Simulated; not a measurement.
Reaction (ligand exchange at the Al–Se bond): `[AlH2][SeH]` + `NC(O)=S` → `NC(=S)[O][AlH2]` + H₂Se

Calculated with an electronic-structure code (gas phase, PBE0-D4/def2-TZVP geometries, no zero-point term in ΔE). CBS: MP2 limit from def2 TZ/QZ plus the TZ coupled-cluster correction, frozen cores. DFT in def2-TZVPP. B3LYP here is the variant with VWN-RPA as its local correlation; programs differ in this. For Se outer-core shells are correlated without core-valence functions, which leaves a few kJ/mol of doubt a bond. Scalar relativity is left out up to krypton. One conformer a species, not always the lowest.

CCSD(T)/CBS gives +20.7 kJ/mol.

Task: Another level gave +29.6 kJ/mol. Which?
A. r2SCAN/def2-TZVPP
B. B3LYP-D4/def2-TZVPP
C. HF/def2-TZVPP
D. PBE0-D4/def2-TZVPP

Result: D. PBE0-D4 29.6, HF/def2-TZVPP 18.0, r2SCAN 24.6, B3LYP-D4 13.0 kJ/mol.

Largest T1 diagnostic among the species: 0.017.

The D4 term adds −3.7 kJ/mol with B3LYP and −2.2 kJ/mol with PBE0; it sums over pairs of atoms, weighted by their polarisabilities, and B3LYP, whose exchange is more repulsive, gets the larger term.

CCSD(T)/CBS has its own doubt, a few kJ/mol and more with outer-core shells, so smaller differences from it don't rank the levels.

Wall times of runs on species here (3 to 9 atoms): PBE0-D4/def2-TZVPP single point (4 runs), 0.56 to 2.6 s each on 2 to 4 threads; PBE0-D4/def2-TZVP vibrational analysis (3 runs), 4.5 to 78 s each on 2 threads. They ran on various AMD EPYC and Arm Neoverse processors (where recorded). Some hosts were shared, so the times are rough. The program was a development build.
